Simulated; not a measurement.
Two isomers of C2H8SSi2: A = `C[SiH]([SiH3])C=S`, B = `S[SiH]1C[SiH2]C1`.

Gas-phase electronic energies from the program, PBE0-D4/def2-TZVP geometries. CCSD(T)/CBS adds triple-zeta CCSD(T) − MP2 to the extrapolated MP2 energy (def2 sets, frozen cores). DFT in def2-TZVPP. B3LYP here is the variant with VWN-RPA as its local correlation; programs differ in this. One conformer a species, not always the lowest.

Q: Which is lower in electronic energy at CCSD(T)/CBS, and by how much? (An estimate is asked.)

A: the program gave: B, by 42.4 kcal/mol.

Q: Give E(B) − E(A) in kcal/mol with CCSD/def2-TZVPP, ωB97M-V, B3LYP, CCSD(T)/def2-TZVPP, B2PLYP, HF/def2-TZVPP, PBE0-D4. (Estimate.)

A: Computed: CCSD/def2-TZVPP -41.7, ωB97M-V -45.6, B3LYP -37.8, CCSD(T)/def2-TZVPP -40.8, B2PLYP -40.1, HF/def2-TZVPP -40.1, PBE0-D4 -45.2. None reverses the order clearly.

Largest T1 diagnostic: 0.015.

From PBE to PBE0 (25 % exact exchange), in def2-TZVPP and without D4, E(B) − E(A) moves by −4.5 kcal/mol. The D4 term adds −0.9 kcal/mol with B3LYP and −0.4 kcal/mol with PBE0; it sums over pairs of atoms, weighted by their polarisabilities, and B3LYP, whose exchange is more repulsive, gets the larger term.

Wall times of runs on species here (13 atoms): PBE0-D4/def2-TZVPP single point (2 runs), 3.8 to 3.9 s each; wB97M-V/def2-TZVPP single point (2 runs), 14 to 15 s each; PBE0-D4/def2-TZVP relaxation (2 runs), 35 to 46 s each; CCSD(T)/def2-TZVPP single point (2 runs), 3.4 to 3.5 min each. They ran on 4 threads of Arm Neoverse V2. The hosts were shared, and the program was a development build.
